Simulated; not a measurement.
Total energies of W(C5H4Me)2F2 (C₁₂H₁₄F₂W) from the program at PBE-D4/def2-SVP, gas phase (1 Eh = 27.2114 eV = 2625.5 kJ/mol). The reference geometry is relaxed at PBE0-D4/def2-SVP.

```xyz
29

W    -0.3775    0.2030    0.0173
C     1.3630    1.7852    0.6676
C     2.2459    1.5827    1.8460
C     1.5685    1.2440   -0.6376
C     0.4519    1.6548   -1.4494
C    -0.4968    2.3534   -0.6214
C     0.1036    2.4156    0.6752
H     2.0889    2.3690    2.5966
H     3.3035    1.5791    1.5469
H     2.0043    0.6083    2.3023
H     2.4750    0.7485   -0.9803
H     0.4028    1.5713   -2.5297
H    -1.3989    2.8723   -0.9373
H    -0.3832    2.8019    1.5693
C    -0.8111   -2.1819   -0.2716
C    -0.3770   -3.2114    0.7087
C    -2.0230   -1.4649   -0.2373
C    -2.0638   -0.4972   -1.2901
C    -0.8154   -0.6435   -1.9926
C    -0.0146   -1.6355   -1.3224
H     0.2924   -3.9448    0.2365
H    -1.2411   -3.7383    1.1366
H     0.1694   -2.7093    1.5250
H    -2.7732   -1.5659    0.5454
H    -2.9265    0.0957   -1.5848
H    -0.5726   -0.1865   -2.9458
H     0.9555   -2.0124   -1.6411
F     0.4953   -0.6463    1.5799
F    -1.6455    0.5533    1.4878
```

| state | geometry | energy (Eh) |
| --- | --- | --- |
| charge 0 singlet | reference | -731.39188 |
| charge 1 doublet | reference | -731.16178 |
| charge 0 triplet | relaxed at PBE0-D4/def2-SVP | -731.34983 |

In the def2 sets W takes a core potential; there is no spin–orbit coupling.

Q: Work out the vertical ionisation energy to the doublet.

A: E(charge 1 doublet) − E(charge 0 singlet) = -731.16178 − (-731.39188) = 0.23010 Eh = 6.26 eV. For comparison, −ε of the highest occupied level is 3.80 eV at this level, 2.46 eV less.

Q: Which of the charge 0 states is lowest, and how far above it are the others?

A: The singlet. triplet: -731.34983 − (-731.39188) = 0.04205 Eh = 110.4 kJ/mol.

Run times: 3 timed runs behind this (PBE-D4/def2-SVP single point; inputs of 29 atoms) needed 3.1 to 5.5 s of wall time each, on 6 threads of Intel Xeon 6975P-C. Launch command: `dft run in.yaml --threads 6 --pin off --events-out ev --progress --plain --max-ram 7833MiB`. The hosts were shared, and the program was a development build.
